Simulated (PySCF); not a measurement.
Ranking problems on computed properties.

Species are written as SMILES; each is one conformer at its optimised geometry, gas phase, non-relativistic unless stated; the electronic structure was computed with PySCF and density fitting.

The conformers computed, where there is a choice (atom-mapped SMILES and torsion angles):
- `[CH3:1][C@@H:2]([O-:3])[C:4]([F:5])([F:6])[F:7]`: C1–C2–C4–F5 178°
- `[cH:1]1[cH:2][cH:3][c:4](-[c:5]2[cH:6][cH:7][cH:8][o:9]2)[cH:10][cH:11]1`: C3–C4–C5–C6 180°
- `[CH3:1][n:2]1[cH:3][cH:4][c:5]([CH2:6][NH2:7])[cH:8]1`: C4–C5–C6–N7 91°, H–N7–C6–C5 59°, H–N7–C6–C5 -58°
- `[CH3:1][CH2:2]/[C:3]([CH3:4])=[C:5](\[CH3:6])[C:7](=[O:8])[O-:9]`: C1–C2–C3–C4 98°, C3–C5–C7–O8 131°
- `[CH3:1][C:2]([CH3:3])([CH3:4])[P@@:5]([CH3:6])(=[NH:7])[CH2:8][OH:9]`: C1–C2–P5–C6 166°, C2–P5–C8–O9 -88°, H–O9–C8–P5 -34°
- `[CH3:1][NH:2][c:3]1[cH:4][cH:5][n:6]([CH3:7])[cH:8]1`: C1–N2–C3–C4 -160°
- `[F:1][CH2:2][CH2:3][CH2:4][c:5]1[n:6][cH:7][o:8][n:9]1`: F1–C2–C3–C4 -72°, C2–C3–C4–C5 63°, C3–C4–C5–N6 62°

The conformers of `FC(F)=C(F)[C@@H]1CC[C@H](Cl)C1` and `C[C@@H]1OC[C@H](F)[C@@H]1F` aren't listed.

Question: Rank by smallest rotational constant, highest first (GFN2-xTB).
A. `CC/C(C)=C(\C)C(=O)[O-]`
B. `CC(C)(C)[P@](=N)(C)CO`
C. `[C@@H](C)(C(F)(F)F)[O-]`
D. `c1ccc(-c2ccco2)cc1`
E. `Cn1ccc(CN)c1`

Answer: C (1.956 GHz), E (1.101 GHz), B (1.020 GHz), A (0.889 GHz), D (0.589 GHz).

Question: Rank by HOMO–LUMO gap, highest first (PBE0/pcSseg-1 at GFN2-xTB geometries).
A. `Cn1ccc(CN)c1` (C6H10N2)
B. `P` (PH3)
C. `FC(F)=C(F)[C@@H]1CC[C@H](Cl)C1` (C7H8ClF3)
D. `CC(C)(C)[P@@](C)(=N)CO` (C6H16NOP)
E. `c1(ccco1)-c1ccccc1` (C10H8O)
F. `FCCCC1=NOC=N1` (C5H7FN2O)
G. `c1(NC)ccn(C)c1` (C6H10N2)

Answer: B (8.99 eV), C (7.79 eV), F (7.67 eV), D (7.24 eV), A (6.80 eV), G (6.31 eV), E (5.05 eV).

Question: Rank by dipole moment, lowest first (PBE0/pcSseg-1 at GFN2-xTB geometries).
A. `c1nc(no1)CCCF` (C5H7FN2O)
B. `C1=CC=C(C2=CC=CO2)C=C1` (C10H8O)
C. `CNC1=CN(C)C=C1` (C6H10N2)
D. `CC(C)(C)[P@@](C)(=N)CO` (C6H16NOP)
E. `Cn1ccc(CN)c1` (C6H10N2)
F. `P` (PH3)

Answer: B (0.61 D), F (1.03 D), C (1.58 D), A (2.11 D), E (3.55 D), D (4.05 D).

Question: Give the two extremes of that set in atomic units.

Answer: `c1ccc(-c2ccco2)cc1`: 0.24 au; `CC(C)(C)[P@@](C)(=N)CO`: 1.59 au.

Question: Rank by HOMO energy, highest first (PBE0/pcSseg-1 at GFN2-xTB geometries).
A. `[P@](CO)(=N)(C(C)(C)C)C` (C6H16NOP)
B. `FC(F)=C(F)[C@@H]1CC[C@H](Cl)C1` (C7H8ClF3)
C. `FCCCc1ncon1` (C5H7FN2O)
D. `CNc1ccn(C)c1` (C6H10N2)
E. `c1cn(C)cc1CN` (C6H10N2)
F. `P` (PH3)
G. `C[C@@H]1OC[C@H](F)[C@@H]1F` (C5H8F2O)

Answer: D (-5.03 eV), E (-5.90 eV), A (-6.38 eV), B (-7.35 eV), G (-7.73 eV), F (-7.86 eV), C (-8.23 eV).

Time and hardware: 10 timed runs behind this (PBE0/pcSseg-1 NMR shielding; inputs of 4 to 25 atoms) needed 1.1 to 67 s of wall time each (median 33 s), on one thread of various AMD EPYC, Arm Neoverse and Intel Xeon processors (where recorded). Some hosts were shared, so the times are rough.
